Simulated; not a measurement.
Nudged elastic band run: H₂C₁₈O

The input (input.yaml):

```yaml
crystal:
  lattice:
    - [7.398, 0.0, 0.0]
    - [-3.699, 6.406856, 0.0]
    - [0.0, 0.0, 13.0]
  atoms:
    - { symbol: C, position: [0.00548661, 0.00329811, 0.05804269] }
    - { symbol: C, position: [0.2266132, 0.11392348, 0.05815192] }
    - { symbol: C, position: [0.00479438, 0.33573062, 0.05802212] }
    - { symbol: C, position: [0.2272422, 0.44686669, 0.05818533] }
    - { symbol: C, position: [0.00447161, 0.66964287, 0.05824931] }
    - { symbol: C, position: [0.2274679, 0.78117623, 0.05816783] }
    - { symbol: C, position: [0.33800099, 0.00234268, 0.05809928] }
    - { symbol: C, position: [0.56049955, 0.11367201, 0.05794941] }
    - { symbol: C, position: [0.33778828, 0.33633404, 0.05820305] }
    - { symbol: C, position: [0.56078686, 0.44779452, 0.05821896] }
    - { symbol: C, position: [0.33865698, 0.6698795, 0.05817152] }
    - { symbol: C, position: [0.55983091, 0.78035799, 0.0580492] }
    - { symbol: C, position: [0.67117507, 0.00303415, 0.05787642] }
    - { symbol: C, position: [0.89439509, 0.11464039, 0.05783575] }
    - { symbol: C, position: [0.67211018, 0.33668771, 0.0580989] }
    - { symbol: C, position: [0.8932711, 0.44721912, 0.05813088] }
    - { symbol: C, position: [0.67143802, 0.66893591, 0.05818082] }
    - { symbol: C, position: [0.89396939, 0.7802325, 0.05817893] }
    - { symbol: O, position: [0.6860366, 0.04580307, 0.31554246] }
    - { symbol: H, position: [0.66603903, 0.01588526, 0.24232283] }
    - { symbol: H, position: [0.68165096, -0.07690257, 0.3447843] }
basis:
  ecutwfc: 420.0
kpoints:
  mp_grid: { grid: [2, 2, 1] }
hamiltonian:
  xc: pbe
  dispersion: d3bj
scf:
  occupations: { method: fermi_dirac, width: 0.05 }
  lower_state_search: "off"
neb:
  images: 5
  f_tol: 0.05
  initial_path: linear
  max_iterations: 35
  final_atoms:
    - { symbol: C, position: [0.00447161, 0.0029762, 0.05824931] }
    - { symbol: C, position: [0.2274679, 0.11450956, 0.05816783] }
    - { symbol: C, position: [0.00548661, 0.33663144, 0.05804269] }
    - { symbol: C, position: [0.2266132, 0.44725681, 0.05815192] }
    - { symbol: C, position: [0.00479438, 0.66906395, 0.05802212] }
    - { symbol: C, position: [0.2272422, 0.78020002, 0.05818533] }
    - { symbol: C, position: [0.33865698, 0.00321283, 0.05817152] }
    - { symbol: C, position: [0.55983091, 0.11369132, 0.0580492] }
    - { symbol: C, position: [0.33800099, 0.33567601, 0.05809928] }
    - { symbol: C, position: [0.56049955, 0.44700534, 0.05794941] }
    - { symbol: C, position: [0.33778828, 0.66966737, 0.05820305] }
    - { symbol: C, position: [0.56078686, 0.78112785, 0.05821896] }
    - { symbol: C, position: [0.67143802, 0.00226924, 0.05818082] }
    - { symbol: C, position: [0.89396939, 0.11356583, 0.05817893] }
    - { symbol: C, position: [0.67117507, 0.33636748, 0.05787642] }
    - { symbol: C, position: [0.89439509, 0.44797372, 0.05783575] }
    - { symbol: C, position: [0.67211018, 0.67002104, 0.0580989] }
    - { symbol: C, position: [0.8932711, 0.78055245, 0.05813088] }
    - { symbol: O, position: [0.6860366, 0.3791364, 0.31554246] }
    - { symbol: H, position: [0.66603903, 0.34921859, 0.24232283] }
    - { symbol: H, position: [0.68165096, 0.25643076, 0.3447843] }
  order_check: true
```

Run as:

```bash
$ dft run input.yaml --threads 1 --pin off --max-ram 3072MiB --backend cpu --events-out ev --progress --plain --runs-dir out
```

Output, in part (warnings, iteration lines):

```
NEB end point (image 0): max|allowed force component| = 1.112e-2 eV/Å (the criterion of neb.relax_end_points is 1.000e-2)
NEB end point (image 6): max|allowed force component| = 1.112e-2 eV/Å (the criterion of neb.relax_end_points is 1.000e-2)
NEB iter   1: max|band force component| = 5.001e-2 eV/Å  barrier→ = 0.0023 eV  barrier← = 0.0023 eV  CI = image 3  Δτ_max = 0.1946 Å  (63 SCF iters)
NEB iter   2: max|band force component| = 2.552e-1 eV/Å  barrier→ = 0.0010 eV  barrier← = 0.0010 eV  CI = image 5  Δτ_max = 0.0924 Å  (42 SCF iters)
NEB iter   3: max|band force component| = 4.559e-2 eV/Å  barrier→ = 0.0010 eV  barrier← = 0.0010 eV  CI = image 5  CI's point: of a kind that is not told: the force calls were inconclusive, a negative curvature could not be distinguished from the path's own, the only one lies far off the path, or fixed occupations may fill a level only in part  Δτ_max = 0.0000 Å  (437 SCF iters)
```

The run converged. The top lies less than 8 meV above the higher end, about what the thresholds resolve: that end is a shoulder or a very shallow well. By the program's own check the climbing image is of a kind that is not told: the force calls were inconclusive, a negative curvature could not be distinguished from the path's own, the only one lies far off the path, or fixed occupations may fill a level only in part (lowest curvatures found: -0.33 and -0.00 eV/Å²). Limits of this set-up: coarse k mesh, slab without dipole correction.

Final band:

```csv
image,path coordinate (Å),energy (eV)
0,0.00,0.000
1,0.66,-0.001
2,1.31,-0.001
3,1.97,-0.001
4,2.63,0.000
5,3.28,0.001
6,4.01,0.000
```

Run time: 9.3 min on 1 thread of Arm Neoverse V1, on a shared host, peak memory 1.1 GiB.
